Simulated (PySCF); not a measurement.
# Computed data sheet: `C/C=C\C[SiH2]C`

C₅H₁₂Si.
SMILES with atom numbers: `[CH3:1]/[CH:2]=[CH:3]\[CH2:4][SiH2:5][CH3:6]` (hydrogens: H7, H8, H9 on C1; H10 on C2; H11 on C3; H12, H13 on C4; H14, H15 on Si5; H16, H17, H18 on C6)

Structural features include: C=C double bond, Si–H bond and C–Si bond.

GFN2-xTB geometry:

| Property | Result |
| --- | --- |
| Point group of the GFN2-xTB geometry | C1 |
| Rotational constants A, B, C of the GFN2-xTB geometry | 4.090, 1.715, 1.382 GHz |

PBE0/def2-SVPD ground state and vertical TDDFT (core frozen in the response) (PySCF):

| Item | Value |
| --- | --- |
| Dipole moment | 0.61 D |
| HOMO energy | -6.71 eV |
| LUMO energy | 0.44 eV |
| HOMO–LUMO gap | 7.15 eV |
| Lowest singlet excitation | 6.27 eV (198 nm, f = 0.032) |
| Strongest line among the 8 lowest singlet transitions | S3 at 6.74 eV (184 nm, f = 0.249) |
| Lowest triplet excitation (Tamm–Dancoff) | 4.27 eV |
| Static isotropic polarisability | 89.1 au |
| Electronic spatial extent ⟨r²⟩ about the centre of nuclear charge | 956 bohr² |

Monoisotopic mass from the formula: 100.0708 u.

The principal polarisabilities are 75.2, 85.1 and 106.9 au; their mean is the isotropic value. A dipole of 0.61 D is allowed in C1, and pure rotational transitions are dipole-allowed. No computed singlet falls in the visible range (750 to 380 nm, 1.65 to 3.26 eV); S1 lies 3.01 eV above its blue end. S1 lies 0.88 eV below the HOMO–LUMO gap; its leading configuration is HOMO→LUMO+1, weight 0.48, beside HOMO→LUMO, weight 0.45. With B = h/(8π²I), that is 505.379 GHz u Å² over I, the principal moments of inertia are 123.6, 294.7 and 365.6 u Å² (most abundant isotopes). The vertical singlet–triplet gap S1 − T1 is 2.00 eV (TDDFT singlet less Tamm–Dancoff triplet; S1: HOMO→LUMO+1, weight 0.48, beside HOMO→LUMO, weight 0.45; T1: HOMO→LUMO, weight 0.68). In wavenumbers S1 is 50600 cm⁻¹ (1 eV = 8065.54 cm⁻¹).

One conformer (not necessarily the lowest) at the GFN2-xTB geometry, without solvent, vibrations or thermal averaging.

For the TDDFT job (PBE0/def2-SVPD), time: 62 s wall; peak memory 0.87 GiB. Hardware: one thread of an Arm Neoverse N1, no GPU (shared host).

Conformer computed: `[CH3:1]/[CH:2]=[CH:3]\[CH2:4][SiH2:5][CH3:6]`: C2–C3–C4–Si5 -98°, C3–C4–Si5–C6 63°.
